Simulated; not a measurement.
Consider the isomerisation: `F[C@H]1[C@H](F)C1(F)F` → `C=C(F)C(F)(F)F`.

Isolated molecules relaxed with PBE0-D4/def2-TZVP; ΔE leaves out vibrations. CBS: MP2 limit from def2 TZ/QZ plus the TZ coupled-cluster correction, frozen cores. Functionals use def2-TZVPP.

```tsv
level	ΔE (kJ/mol)
LC-ωPBE	-116.3
MP2/CBS(def2)	-145.4
```

Q: What does CCSD(T)/CBS give? (Best estimate.)

A: the program gave: -148.1 kJ/mol. The listed levels differ from it by 31.8, 2.7 kJ/mol.

Largest T1 diagnostic among the species: 0.012.

Leaving LDA and LC-ωPBE aside and taking each functional with its dispersion term where it has one, the values, not all of them listed here, spread over 18.6 kJ/mol, from BLYP-D4 to PBE0-D4. LDA lies +3.3 kJ/mol from PBE without D4. From r2SCAN to r2SCAN0 (25 % exact exchange), in def2-TZVPP and without D4, ΔE moves by +4.5 kJ/mol. In def2-TZVPP, CCSD(T) changes the Hartree–Fock value by +6.5 kJ/mol (the triples alone add −2.3 kJ/mol) and MP2 changes it by +9.2 kJ/mol.

CCSD(T)/CBS has its own doubt, a few kJ/mol and more with outer-core shells, so smaller differences from it don't rank the levels.

Wall-clock times of runs on species here (9 atoms): BLYP-D4/def2-TZVPP single point (2 runs), 1.7 to 1.8 s each; CCSD(T)/def2-TZVPP single point (2 runs), 3.3 to 5.3 min each. They ran on 4 threads of Arm Neoverse V1 (where recorded). Some hosts were shared, and the program was a development build.
